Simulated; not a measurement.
The gradient vanishes at this geometry of S2Zn2 (point group C2v).

```xyz
4

Zn    -0.0145     0.0250     1.5233
S      1.3284    -0.0848    -0.5212
Zn    -0.7231     1.2526    -0.4809
S     -0.5906    -1.1928    -0.5212
```
Charge 0, spin multiplicity 1.

### Question
A frequency calculation with B3LYP (VWN5)-D3(BJ)/def2-TZVP, restricted as run follows. What does it show?

### Answer
First-order saddle, 103i cm⁻¹. Vibrational wavenumbers (cm⁻¹): 103i, 92, 141, 232, 283, 443. The lowest imaginary mode moves mainly S4, S2. Stepping along it and relaxing lowers the energy by 26.5 kcal/mol: the atoms rearrange to a network that is planar, 4 bonds (2 S with 2 neighbours, 2 Zn with 2 neighbours), and the point group is then C2v (minimum). The finite-difference Hessian keeps the D3 coordination weights fixed. Another start of this set ends 24.5 kcal/mol lower than the final point (planar, 4 bonds (2 S with 2 neighbours, 2 Zn with 2 neighbours); D2h). The multiplicity was held at 1; other spin states were not compared, and one may lie lower.
